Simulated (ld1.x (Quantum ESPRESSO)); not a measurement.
# Pseudopotential generation for Ti: TM, PBE, scalar-relativistic.

The input file (ld1.x (Quantum ESPRESSO) 7.5):

```
&input
   title='Ti', zed=22., rel=1, dft='PBE', iswitch=3,
   config='[Ar] 3d2 4s0 4p0',
   nld=3, rlderiv=2.25, eminld=-8.0, emaxld=5.0, deld=0.04
 /
 &inputp
   pseudotype=2, tm=.true., lloc=2,
   nlcc=.true.,
   file_pseudopw='Ti.UPF', file_wfcaegen='ae.wfc', file_wfcncgen='nc.wfc', file_beta='beta', file_chi='chi'
 /
3
3S  1  0   2.00   0.00  0.90  0.90  0.0
3P  2  1   6.00   0.00  1.55  1.55  0.0
3D  3  2   2.00   0.00  2.05  2.05  0.0
 &test
   configts(1)='3s2 3p6 3d2 4s0 4p0'
 /
```

Command:

```bash
ld1.x < Ti.in > Ti.out
```

The program printed (shortened: banner, matrices, multipoles, cross overlaps and the repeated all-electron block are left out):

```
Program LD1 v.7.5
     --------------------------- All-electron run ----------------------------

     Ti
     scalar relativistic calculation

     atomic number is 22.00
     dft =PBE   lsd =0 sic =0 latt =0  beta=0.20 tr2=1.0E-14
     Exchange-correlation= PBE
                           (   1   4   3   4   0   0   0)
     mesh =1177 r(mesh) = 100.37945 a.u. xmin = -7.00 dx = 0.01250
     1 Ry =  13.60569312 eV, c = 137.03599908

     n l     nl                  e(Ry)          e(Ha)          e(eV)
     1 0     1S 1( 2.00)      -359.0503      -179.5252     -4885.1288
     2 0     2S 1( 2.00)       -40.6324       -20.3162      -552.8322
     2 1     2P 1( 6.00)       -33.8230       -16.9115      -460.1847
     3 0     3S 1( 2.00)        -5.7733        -2.8866       -78.5497
     3 1     3P 1( 6.00)        -4.0252        -2.0126       -54.7650
     3 2     3D 1( 2.00)        -1.4465        -0.7232       -19.6804
     4 0     4S 1( 0.00)        -1.2419        -0.6209       -16.8964
     4 1     4P 1( 0.00)        -0.9122        -0.4561       -12.4116

     final scf error:  1.1E-15 reached in  22 iterations

     Etot =   -1705.593615 Ry,    -852.796807 Ha,  -23205.783316 eV

     Ekin =    1720.006996 Ry,     860.003498 Ha,   23401.887362 eV
     Encl =   -4031.668502 Ry,   -2015.834251 Ha,  -54853.644409 eV
     Eh   =     689.254434 Ry,     344.627217 Ha,    9377.784313 eV
     Exc  =     -83.186543 Ry,     -41.593272 Ha,   -1131.810582 eV

     normalization and overlap integrals

     s(1S/1S) =  1.000000  <r> =   0.0696  <r2> =    0.0065  r(max) =   0.0455
     s(2S/2S) =  1.000000  <r> =   0.3249  <r2> =    0.1248  r(max) =   0.2682
     s(2P/2P) =  1.000000  <r> =   0.2899  <r2> =    0.1037  r(max) =   0.2196
     s(3S/3S) =  1.000000  <r> =   1.0067  <r2> =    1.1685  r(max) =   0.8685
     s(3P/3P) =  1.000000  <r> =   1.0832  <r2> =    1.3802  r(max) =   0.9016
     s(3D/3D) =  1.000000  <r> =   1.4337  <r2> =    2.6256  r(max) =   0.9719
     s(4S/4S) =  1.000000  <r> =   2.9291  <r2> =    9.6862  r(max) =   2.6090
     s(4P/4P) =  1.000000  <r> =   3.4444  <r2> =   13.4349  r(max) =   3.0312

     ------------------------ End of All-electron run ------------------------

     --------------------- Generating NC pseudopotential ---------------------

      Generating local pot.: lloc=2, matching radius rcloc =   2.0500

      Computing core charge for nlcc:

       r > 0.52 : true rho core
       r < 0.52 : rho core = a sin(br)/r    a=  22.56  b=   5.13

      Integrated core pseudo-charge :   3.01

      Wfc   3S  rcut= 0.890  Using Troullier-Martins method

      Wfc   3P  rcut= 1.543  Using Troullier-Martins method

     ------------------- End of pseudopotential generation -------------------

     Computing logarithmic derivative in   2.25969
     Computing logarithmic derivative in   2.25969
     Computing the partial wave expansion
     R is outside the sphere for l=    0 j= 0.00
     R is outside the sphere for l=    1 j= 0.00
       no projector for channel:   2

     ---------------------- Testing the pseudopotential ----------------------

     Ti
     scalar relativistic calculation

     atomic number is 22.00   valence charge is 12.00
     dft =PBE   lsd =0 sic =0 latt =0  beta=0.20 tr2=1.0E-14
     mesh =1177 r(mesh) = 100.37945 xmin = -7.00 dx = 0.01250

     n l     nl             e AE (Ry)        e PS (Ry)    De AE-PS (Ry)
     1 0     3S   1( 2.00)       -5.77330       -5.77340        0.00010
     2 1     3P   1( 6.00)       -4.02515       -4.02516        0.00001
     3 2     3D   1( 2.00)       -1.44648       -1.44648        0.00000
     2 0     4S   1( 0.00)       -1.24186       -1.22144       -0.02042  !
     3 1     4P   1( 0.00)       -0.91224       -0.88948       -0.02276  !

     eps = 7.3E-15  iter = 12

     Etot =   -1705.593615 Ry,    -852.796807 Ha,  -23205.783316 eV
     Etotps =  -121.812588 Ry,     -60.906294 Ha,   -1657.344689 eV

     Ekin =      46.703771 Ry,      23.351885 Ha,     635.437176 eV
     Encl =    -247.492707 Ry,    -123.746353 Ha,   -3367.309818 eV
     Ehrt =      79.275645 Ry,      39.637823 Ha,    1078.600104 eV
     Ecxc =     -22.158574 Ry,     -11.079287 Ha,    -301.482754 eV
     (Ecc =      -7.630803 Ry,      -3.815402 Ha,    -103.822370 eV)
     Epseu=      21.859276 Ry,      10.929638 Ha,     297.410603 eV

     ---------------------- End of pseudopotential test ----------------------
```

Generation and configuration tests took about 2.8 s on one core of a shared server CPU.
